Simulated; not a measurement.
Input:

Input:
```yaml
crystal:
  periodic: [false, false, false]
  atoms:
    - {symbol: C, position_ang: [0.14388870, -0.07978109, 1.14411330]}
    - {symbol: Br, position_ang: [0.90124617, 1.39283035, -0.11631489]}
    - {symbol: Br, position_ang: [-0.92591281, -1.37915359, -0.07981882]}
basis:
  gaussian:
    orbitals: cc-pVTZ
hamiltonian:
  xc: pbe
total_charge: -1
magnetization: {spin_polarized: true, initial_magnetization: 1}
correlation: {method: rpa, electrons: outside_noble_gas}
```

What final total energy does it print?

-5183.48403 Eh (RPA@PBE/cc-pVTZ). The basis has 116 functions.
